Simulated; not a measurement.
Effect of the nuclear size on neutral flerovium, [Rn] 5f14 6d10 7s2 7p2. Calculated with a radial shooting solver on a logarithmic mesh with Libxc functionals: Dirac Kohn-Sham, PBE, spin-unpolarised, spherical densities, finite nucleus; open shells fill j = l - 1/2 first; Fermi nuclear charge, rms radius 6.1 fm. The rms radius is varied about that value; shifts are against it.

rms radius (fm)	total energy shift (eV)	density at nucleus (e/bohr^3)	1s1/2 shift (meV)	2s1/2 shift (meV)	5p1/2 shift (meV)	6s1/2 shift (meV)	6p1/2 shift (meV)	7s1/2 shift (meV)	7p1/2 shift (meV)
5.2308	-896	4.877e+07	-315000	-69000	-274	-359	-50.4	-41.9	1.10
5.6702	-446	4.508e+07	-157000	-34300	-137	-178	-25.1	-20.8	0.543
6.1036	0	4.196e+07	0.000	0.000	0.000	0.000	0.000	0.000	0.000
6.4637	371	3.968e+07	131000	28500	114	148	21.0	17.3	-0.448
6.9581	882	3.692e+07	310000	67700	272	352	50.1	41.0	-1.06

Slopes of the eigenvalues against <r^2> in GHz/fm^2, as finite differences over the two radii next to the reference (eigenvalue slopes, not the field-shift constants of lines): 1s1/2 7210000, 2s1/2 1580000, 5p1/2 6300, 6s1/2 8210, 6p1/2 1160, 7s1/2 957, 7p1/2 -24.9.

Timing: 5 timed runs behind this took 0.26 to 0.27 s of wall time each (median 0.26 s), on one thread (processor not recorded).
